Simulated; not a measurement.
Consider the ligand exchange at the Si–Se bond: `CO[Si](C)(F)[SeH]` + NH₃ → `CO[Si](C)(N)F` + H₂Se.

Calculated with an electronic-structure code (gas phase, PBE0-D4/def2-TZVP geometries, no zero-point term in ΔE). CBS: MP2 limit from def2 TZ/QZ plus the TZ coupled-cluster correction, frozen cores. This one scheme is used for every species. Functionals use def2-TZVPP. B3LYP here is the variant with VWN-RPA as its local correlation; programs differ in this. For Se outer-core shells are correlated without core-valence functions, which leaves a few kJ/mol of doubt a bond. Scalar relativity is left out up to krypton. One conformer a species, not always the lowest.

CCSD(T)/CBS gives -0.05 eV.

Task: Another level gave -0.16 eV. Which?
A. B3LYP/def2-TZVPP
B. B3LYP-D4/def2-TZVPP
C. PBE-D4/def2-TZVPP
D. MP2/def2-TZVPP

Result: A. B3LYP -0.16, B3LYP-D4 -0.10, MP2/def2-TZVPP -0.05, PBE-D4 0.01 eV.

Largest T1 diagnostic among the species: 0.011.

In def2-TZVPP, CCSD(T) changes the Hartree–Fock value by +0.14 eV (the triples alone add +0.03 eV) and MP2 changes it by +0.20 eV. The D4 term adds +0.06 eV with B3LYP and +0.03 eV with PBE0; it sums over pairs of atoms, weighted by their polarisabilities, and B3LYP, whose exchange is more repulsive, gets the larger term.

CCSD(T)/CBS has its own doubt, a few kJ/mol and more with outer-core shells, so smaller differences from it don't rank the levels.

Wall times of runs on species here (3 to 14 atoms): PBE0-D4/def2-TZVPP single point (4 runs), 0.46 to 8 s each on 2 threads, plus one NVIDIA H100 GPU for 2 of the runs; PBE0-D4/def2-TZVP relaxation (4 runs), 2.4 to 66 s each on 2 threads, plus one NVIDIA H100 GPU for 2 of the runs. The processor was AMD EPYC 7R13. The hosts and some GPUs were shared, and the program was a development build.
